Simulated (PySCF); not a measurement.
## Electron correlation in W(43+) (tungsten, charge +43)

[Ar] 3d10 4s2 4p1, 2P determinant. Calculation: PySCF 2.14, in an uncontracted even-tempered set (18 s from 4.5 bohr⁻², ratio 2.5; 14 p from 5.9 bohr⁻², ratio 2.5; 8 d from 10 bohr⁻², ratio 2.5; 4 f from 29 bohr⁻², ratio 2.7; 4 g from 44 bohr⁻², ratio 2.7); the spin-free X2C one-electron Hamiltonian (Gaussian nucleus). Frozen: [Ne]; 21 electrons correlated; the 32 highest virtual orbitals of each spin left out.

```json
{"level": "CCSD", "correlation energy (mhartree)": "-1014.8"}
{"level": "(T)", "correlation energy (mhartree)": "-1.85"}
{"level": "CCSD(T)", "correlation energy (mhartree)": "-1016.7"}
```

Diagnostics: T1 = 0.00064, D1 = 0.0039, largest double amplitude 0.035.

Spin-orbit coupling, absent here, splits the open shell strongly.

Cost of the coupled-cluster step: 390 s of wall time on 2 threads of Neoverse-V2 (shared host), for 21 correlated electrons.

At this charge the one-electron X2C treatment keeps the bare 1/r₁₂, with no two-electron picture change or Breit term. The effect here is smaller than on the frozen 1s shell; and a scalar Hamiltonian misses the large spin-orbit splitting of the p shells, which matters for ns² → np² pairs.
